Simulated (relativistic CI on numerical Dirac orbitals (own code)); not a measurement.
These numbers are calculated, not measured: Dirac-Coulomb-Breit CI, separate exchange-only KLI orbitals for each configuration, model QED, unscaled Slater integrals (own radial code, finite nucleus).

The strongest absorption lines from the ground level of an ion, among the configurations computed and to levels below about 117000 eV (vacuum wavelength in nm, gf): 0.01060 (0.0079), 0.01073 (0.014), 0.01096 (0.029), 0.01100 (0.012), 0.01150 (0.077), 0.01162 (0.036), 0.01334 (0.36), 0.01391 (0.23).

Problem. Which ion is it?
A. Lr¹⁰¹⁺
B. Cm⁹⁴⁺
C. Ac⁸⁷⁺
D. Ac⁸⁵⁺

Solution. C. Ac⁸⁷⁺ has 2 electrons and the ground level 1s2 1S_0; the strongest line goes to 1s 2p 1P°_1. The pattern of lines fixes the number of electrons, and along that sequence the line energies rise steadily with the charge (about as its square where n changes within one kind of shell, about linearly where n is kept but much faster in heavy ions where fine structure, which grows about as Z⁴, sets the gap, and irregularly where shells cross), which fixes Z. Configurations outside the model, such as inner-shell arrays, can give stronger lines. At this charge energies of transitions that change n are usually good to better than 1 %, and those within a shell (Δn = 0) to a few per cent.

LS names give the leading component of a level, which can be under half, so a name can repeat, a term be missing and a line seem to break the LS rules.

Time and hardware: a run of the calculation behind this took 2.5 s on one thread (processor not recorded).
